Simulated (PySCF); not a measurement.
Cl₂Sr, singlet, geometry from GFN2-xTB (such geometries of metal compounds can be far from the true shape) (all electrons, no relativity).

The PySCF input:
```python
from pyscf import gto, scf, dft

mol = gto.M(
    atom='''
Sr    0.291224   -0.610948    0.120886
Cl    1.080314    1.073658   -1.546550
Cl   -1.731286    0.291991    1.276334
''',
    basis='3-21g',
    charge=0,
    spin=0,
    verbose=5,
)

mf = dft.RKS(mol)
mf.xc = 'lda,vwn'
mf.kernel()
mf.analyze()
```

Task: What does this run give for the HOMO-LUMO gap, nuclear repulsion energy, total energy, number of basis functions, HOMO energy?

Result: 
```json
{
 "HOMO-LUMO gap": "2.65 eV",
 "nuclear_repulsion_energy": "311.3447 Eh",
 "total_energy": "-4028.0944 Eh",
 "number_of_basis_functions": "52",
 "HOMO energy": "-6.25 eV"
}
```
